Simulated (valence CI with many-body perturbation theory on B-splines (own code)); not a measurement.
## E1 transitions of Mt¹⁰²⁺

Calculated by relativistic CI+MBPT: five valence electrons over a frozen Dirac-Fock core [He], a basis of 9 s, 9 p, 8 d, 6 f, 3 g, 1 h functions for each j, with the one-electron correlation potential Σ1 (screened to all orders), the two-electron term Σ2, the three-electron term Σ3, Breit, model QED; selected single and double excitations, second order for the rest (own B-spline code, finite nucleus).

No measured spectrum was set against this ion. As an estimate, large intervals hold to a few tenths of a per cent, small ones and those within an open d or f shell to about a per cent. Among the levels kept, up to 1600 cm⁻¹ of a level comes from second order outside the variational space, and about a tenth of that is noise between levels of different J, which matters for small intervals.

Lines 151 to 200 of 284 in falling wavelength, among levels below 2356.0 Ry, chosen from the strongest by gf and those to the six lowest levels. Wavelengths and rates use the calculated energies. Electric multipoles are in the length gauge, E1 and E2 with the static RPA response of the core. Weak lines are less certain than strong ones. Lines between different terms over intervals too small for the method are left out, as are lines whose strength nearly cancels. The highest levels of a list are the least certain.

Levels are named by their leading jj configuration (3d3/2^4 stands for four electrons in 3d with j = 3/2), which in mixed levels can hold well under half, so a name can repeat and another be missing. Letters in brackets count levels of one name in rising energy.

```tsv
λ vac (nm)	Upper	Lower	A (s⁻¹)	S (a.u.)
0.06837	(2s^2 2p1/2 2p3/2 3s) J=3/2 [a]	(2s^2 2p1/2 2p3/2^2) J=1/2	2.59e+12	1.64e-06
0.06830	(2s^2 2p1/2 2p3/2 3s) J=1/2	(2s^2 2p1/2 2p3/2^2) J=1/2	6.31e+14	1.98e-04
0.06827	(2s^2 2p1/2 2p3/2 3s) J=3/2 [b]	(2s^2 2p1/2 2p3/2^2) J=1/2	6.28e+14	3.94e-04
0.06823	(2s 2p1/2^2 2p3/2 3s) J=1/2	(2s 2p1/2^2 2p3/2^2) J=3/2	1.57e+15	4.91e-04
0.06822	(2s 2p1/2^2 2p3/2 3s) J=1/2	(2s 2p1/2^2 2p3/2^2) J=1/2	6.41e+14	2.01e-04
0.06815	(2s 2p1/2^2 2p3/2 3s) J=5/2	(2s 2p1/2^2 2p3/2^2) J=5/2	8.87e+14	8.31e-04
0.06814	(2s 2p1/2^2 2p3/2 3s) J=3/2 [b]	(2s 2p1/2^2 2p3/2^2) J=3/2	8.39e+14	5.24e-04
0.06810	(2s^2 2p1/2^2 3s) J=1/2	(2s^2 2p1/2^2 2p3/2) J=3/2	1.87e+15	5.84e-04
0.06796	(2s^2 2p1/2 2p3/2 3s) J=3/2 [a]	(2s^2 2p1/2 2p3/2^2) J=5/2	1.48e+14	9.17e-05
0.06794	(2s 2p1/2^2 2p3/2 3s) J=3/2 [a]	(2s 2p1/2^2 2p3/2^2) J=5/2	1.42e+15	8.77e-04
0.06792	(2s^2 2p1/2 2p3/2 3s) J=5/2	(2s^2 2p1/2 2p3/2^2) J=5/2	8.84e+14	8.20e-04
0.06791	(2s^2 2p1/2 2p3/2 3s) J=3/2 [a]	(2s^2 2p1/2 2p3/2^2) J=3/2	8.05e+14	4.98e-04
0.06787	(2s^2 2p1/2 2p3/2 3s) J=5/2	(2s^2 2p1/2 2p3/2^2) J=3/2	6.28e+13	5.82e-05
0.06786	(2s^2 2p1/2 2p3/2 3s) J=3/2 [b]	(2s^2 2p1/2 2p3/2^2) J=5/2	1.36e+15	8.42e-04
0.06784	(2s^2 2p1/2 2p3/2 3s) J=1/2	(2s^2 2p1/2 2p3/2^2) J=3/2	1.57e+15	4.84e-04
0.06781	(2s^2 2p1/2 2p3/2 3s) J=3/2 [b]	(2s^2 2p1/2 2p3/2^2) J=3/2	2.09e+14	1.29e-04
0.06743	(2s^2 2p1/2^2 4p3/2) J=3/2	(2s 2p1/2^2 2p3/2^2) J=1/2	2.43e+12	1.47e-06
0.06741	(2s 2p1/2^2 2p3/2 3s) J=3/2 [b]	(2s 2p1/2^2 2p3/2^2) J=5/2	9.63e+13	5.82e-05
0.06673	(2s^2 2p1/2^2 4p3/2) J=3/2	(2s 2p1/2^2 2p3/2^2) J=5/2	5.15e+12	3.02e-06
0.06559	(2s 2p1/2^2 2p3/2 3p1/2) J=3/2 [a]	(2s^2 2p1/2 2p3/2^2) J=1/2	1.76e+11	9.80e-08
0.06558	(2s^2 2p1/2^2 4f5/2) J=5/2	(2s 2p1/2^2 2p3/2^2) J=5/2	4.94e+10	4.13e-08
0.06524	(2s 2p1/2^2 2p3/2 3p1/2) J=5/2	(2s^2 2p1/2 2p3/2^2) J=5/2	5.18e+11	4.26e-07
0.06520	(2s^2 2p1/2^2 4f7/2) J=7/2	(2s 2p1/2^2 2p3/2^2) J=5/2	4.37e+11	4.78e-07
0.06520	(2s 2p1/2^2 2p3/2 3p1/2) J=5/2	(2s^2 2p1/2 2p3/2^2) J=3/2	6.56e+10	5.39e-08
0.06517	(2s 2p1/2^2 2p3/2 3p1/2) J=3/2 [a]	(2s^2 2p1/2 2p3/2^2) J=3/2	2.38e+12	1.30e-06
0.06506	(2s 2p1/2^2 2p3/2 3p1/2) J=3/2 [b]	(2s^2 2p1/2 2p3/2^2) J=1/2	6.52e+11	3.55e-07
0.06506	(2s 2p1/2^2 2p3/2 3p1/2) J=1/2	(2s^2 2p1/2 2p3/2^2) J=1/2	1.98e+11	5.39e-08
0.06479	(2s^2 2p1/2^2 4d3/2) J=3/2	(2s^2 2p1/2 2p3/2^2) J=1/2	1.27e+11	6.79e-08
0.06469	(2s 2p1/2^2 2p3/2 3p1/2) J=3/2 [b]	(2s^2 2p1/2 2p3/2^2) J=5/2	1.00e+12	5.34e-07
0.06465	(2s 2p1/2^2 2p3/2 3p1/2) J=3/2 [b]	(2s^2 2p1/2 2p3/2^2) J=3/2	8.86e+11	4.72e-07
0.06465	(2s 2p1/2^2 2p3/2 3p1/2) J=1/2	(2s^2 2p1/2 2p3/2^2) J=3/2	7.14e+11	1.90e-07
0.06442	(2s^2 2p1/2^2 4d3/2) J=3/2	(2s^2 2p1/2 2p3/2^2) J=5/2	7.68e+10	4.05e-08
0.06360	(2s^2 2p1/2^2 4d5/2) J=5/2	(2s^2 2p1/2 2p3/2^2) J=5/2	6.36e+10	4.84e-08
0.06356	(2s^2 2p1/2^2 4d5/2) J=5/2	(2s^2 2p1/2 2p3/2^2) J=3/2	1.19e+11	9.03e-08
0.06259	(2s 2p1/2 2p3/2^3) J=3/2 [a]	(2s^2 2p1/2^2 2p3/2) J=3/2	1.58e+11	7.64e-08
0.06202	(2s 2p1/2 2p3/2^3) J=3/2 [b]	(2s^2 2p1/2^2 2p3/2) J=3/2	4.08e+11	1.92e-07
0.06201	(2s 2p1/2 2p3/2^3) J=1/2	(2s^2 2p1/2^2 2p3/2) J=3/2	6.71e+11	1.58e-07
0.06171	(2s 2p3/2^4) J=1/2	(2s^2 2p1/2 2p3/2^2) J=3/2	9.04e+11	2.10e-07
0.06064	(2s^2 2p1/2 2p3/2 3p3/2) J=1/2 [a]	(2s 2p1/2^2 2p3/2^2) J=1/2	4.52e+11	9.95e-08
0.06063	(2s^2 2p1/2 2p3/2 3p3/2) J=3/2 [a]	(2s 2p1/2^2 2p3/2^2) J=1/2	1.33e+11	5.85e-08
0.06033	(2s^2 2p1/2 2p3/2 3p3/2) J=1/2 [b]	(2s 2p1/2^2 2p3/2^2) J=1/2	4.56e+11	9.89e-08
0.06008	(2s^2 2p1/2 2p3/2 3p3/2) J=5/2 [a]	(2s 2p1/2^2 2p3/2^2) J=5/2	3.14e+11	2.02e-07
0.06006	(2s^2 2p1/2 2p3/2 3p3/2) J=7/2	(2s 2p1/2^2 2p3/2^2) J=5/2	7.27e+10	6.22e-08
0.06006	(2s^2 2p1/2 2p3/2 3p3/2) J=3/2 [a]	(2s 2p1/2^2 2p3/2^2) J=5/2	1.66e+11	7.09e-08
0.05991	(2s^2 2p1/2 2p3/2 3p3/2) J=5/2 [b]	(2s 2p1/2^2 2p3/2^2) J=5/2	1.75e+11	1.12e-07
0.05853	(2s 2p1/2^2 2p3/2 3d3/2) J=3/2 [a]	(2s 2p1/2^2 2p3/2^2) J=1/2	5.26e+14	2.08e-04
0.05849	(2s 2p1/2^2 2p3/2 3d3/2) J=1/2 [a]	(2s 2p1/2^2 2p3/2^2) J=1/2	3.15e+14	6.22e-05
0.05827	(2s^2 2p1/2^2 5p1/2) J=1/2	(2s 2p1/2^2 2p3/2^2) J=1/2	9.27e+12	1.81e-06
0.05819	(2s^2 2p1/2 2p3/2 3d3/2) J=3/2 [a]	(2s^2 2p1/2 2p3/2^2) J=1/2	2.62e+14	1.02e-04
0.05814	(2s^2 2p1/2 2p3/2 3d3/2) J=1/2 [a]	(2s^2 2p1/2 2p3/2^2) J=1/2	5.17e+14	1.00e-04
```

Time and hardware: the run behind this took 2.8 min (wall time) on one thread of Arm Neoverse V1. The host was shared with other jobs, which can slow a run.
